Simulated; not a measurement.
Problem. Bk91+, configuration [He] 2s2 2p2. Method: scalar-relativistic Kohn-Sham, BLYP, spin-polarised, spherical densities, finite nucleus; open shells are filled with parallel spins first (spin-orbit coupling, left out, can overturn this in heavy ions); Fermi nuclear charge, rms radius 5.82 fm (estimated from 0.836 A^(1/3) + 0.57 fm); computed with a radial shooting solver on a logarithmic mesh with Libxc functionals. Some entries of the table are withheld. Estimate them.

| orbital | occ. | eigenvalue (eV) | <r> (bohr) | <1/r> (bohr^-1) |
|---|---|---|---|---|
| 1s up | 1 | -144186.8 | 0.01257 | 135.5 |
| 1s down | 1 | -144134.0 | 0.01257 | 135.5 |
| 2s up | 1 | -36011.45 | (1) | 32.93 |
| 2s down | 1 | -35910.62 | (2) | 32.88 |
| 2p up | 2 | -31444.79 | 0.04814 | 26.70 |
| 2p down | 0 | -31333.30 | 0.04822 | 26.67 |

Solution. 
(1) 2s up <r> (bohr): 0.05145
(2) 2s down <r> (bohr): 0.05150

Run time: the run behind this took 0.08 s on one thread (processor not recorded).
